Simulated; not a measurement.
`CO[SiH2]CO` + `BS` → `BS[SiH2]OC` + CH₃OH  (ligand exchange at the Si–C bond)

Program: an electronic-structure code. Geometries: PBE0-D4/def2-TZVP. ΔE: electronic, gas phase. CCSD(T)/CBS adds triple-zeta CCSD(T) − MP2 to the extrapolated MP2 energy (def2 sets, frozen cores). This one scheme is used for every species. DFT in def2-TZVPP. HSE06 is defined as in plane-wave codes. Each species was taken in one conformer, which may not be the lowest.

`CO[SiH2]CO`:

Z-matrix (Å, degrees):
```
C
O 1 1.410
H 1 1.097 2 111.8
H 1 1.091 2 108.3 3 -119.3
H 1 1.096 2 111.4 3 121.4
Si 2 1.651 1 122.6 3 -65.8
C 6 1.882 2 108.0 1 74.6
H 6 1.481 2 105.5 1 -166.4
H 6 1.493 2 110.5 1 -46.1
O 7 1.422 6 111.2 2 51.1
H 7 1.101 6 110.9 2 -73.2
H 7 1.095 6 110.1 2 169.6
H 10 0.962 7 108.4 6 -41.4
```

`BS`:

```xyz
5

B     0.213   -0.532   -0.087
S     0.285    1.231   -0.125
H     1.180   -1.100   -0.489
H    -0.749   -1.106    0.318
H    -0.929    1.507    0.382
```

`BS[SiH2]OC`:

Cartesian coordinates in Å:
```
B -0.985 2.226 -0.527
S -0.260 1.011 -1.606
Si -0.782 -0.773 -0.513
O 0.079 -0.922 0.866
C 1.485 -1.027 0.910
H -0.846 3.371 -0.831
H -1.586 1.904 0.453
H -2.201 -0.726 -0.112
H -0.486 -1.892 -1.446
H 1.778 -1.207 1.945
H 1.961 -0.104 0.565
H 1.844 -1.860 0.295
```

CH₃OH:

```xyz
6

C     0.002   -0.329    0.136
O    -0.196    1.066    0.118
H    -0.279   -0.678    1.130
H     1.050   -0.605   -0.037
H    -0.624   -0.850   -0.598
H     0.048    1.397   -0.749
```

```csv
level,ΔE (kcal/mol)
BLYP-D4,-16.9
r2SCAN0-D4,-18.5
HSE06-D4,-18.2
B2PLYP,-17.8
r2SCAN,-17.7
MP2/def2-TZVPP,-19.3
CCSD(T)/def2-TZVPP,-17.6
CCSD/CBS(def2),-18.4
```

Task: What does CCSD(T)/CBS give? (An estimate is asked.)

Result: The calculation gave: -18.5 kcal/mol. The listed levels differ from it by 1.6, 0.0, 0.3, 0.7, 0.8, -0.8, 0.9, 0.1 kcal/mol.

Largest T1 diagnostic among the species: 0.015.

From PBE to PBE0 (25 % exact exchange), in def2-TZVPP and without D4, ΔE moves by −0.9 kcal/mol. At CCSD(T), def2-SVP lies +2.1 kcal/mol from the extrapolated value and def2-TZVPP +0.8 kcal/mol. Leaving LDA and LC-ωPBE aside and taking each functional with its dispersion term where it has one, the values, not all of them listed here, spread over 2.0 kcal/mol, from PBE-QIDH to CAM-B3LYP-D4. LDA lies +1.3 kcal/mol from PBE without D4.

CCSD(T)/CBS has its own doubt, a few kJ/mol and more with outer-core shells, so smaller differences from it don't rank the levels.

Wall times of runs on species here (5 to 13 atoms): BLYP-D4/def2-TZVPP single point (4 runs), 0.55 to 4.2 s each; CAM-B3LYP-D4/def2-TZVPP single point (4 runs), 0.75 to 8.5 s each; CCSD(T)/def2-SVP single point (4 runs), 0.3 to 9 s each; r2SCAN0-D4/def2-TZVPP single point (4 runs), 1.1 to 10 s each; PBE0-D4/def2-TZVP relaxation (4 runs), 4.1 s to 1.7 min each; CCSD(T)/def2-TZVPP single point (4 runs), 1.5 s to 3.8 min each. They ran on 2 to 4 threads of various AMD EPYC, Arm Neoverse and Intel Xeon processors (where recorded). Some hosts were shared, and the program was a development build.
